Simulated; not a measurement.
Results of a calculation; reference values are marked as such.
All-electron atom: U LXXXII in [Ne] 3s1. Code: a radial shooting solver on a logarithmic mesh with Libxc functionals. Model: scalar-relativistic Kohn-Sham, PBEsol, spin-polarised, spherical densities, finite nucleus; open shells are filled with parallel spins first (spin-orbit coupling, left out, can overturn this in heavy ions); Fermi nuclear charge, rms radius 5.8571 fm.

Radial electron density D(r) = 4 pi r^2 rho(r):

```
   r/bohr * D(r) (the largest magnitude, 149, reaches the edge; | marks zero)
 0.001151 |         *
 0.001429 |            *
 0.001759 |               *
 0.002183 |                   *
 0.002709 |                         *
 0.003336 |                              *
  0.00414 |                                    *
 0.005138 |                                         *
 0.006326 |                                             *
 0.007851 |                                               *
 0.009744 |                                              *
    0.012 |                                           *
  0.01489 |                                        *
  0.01833 |                                     *
  0.02275 |                                       *
  0.02824 |                                            *
  0.03477 |                                                   *
  0.04315 |                                                      *
  0.05355 |                                                *
  0.06593 |                                  *
  0.08183 |                   *
   0.1016 |         *
    0.125 |    *
   0.1552 |  *
   0.1911 |*
   0.2371 *
   0.2943 *
   0.3624 *
   0.4497 *
```

D(r) has 2 maxima, at r = 0.00837, 0.0418 bohr, and minima at 0.0192 bohr, inside which lie 1.97 electrons.

Timing: the run behind this needed 0.11 s (wall time) on one thread (processor not recorded).
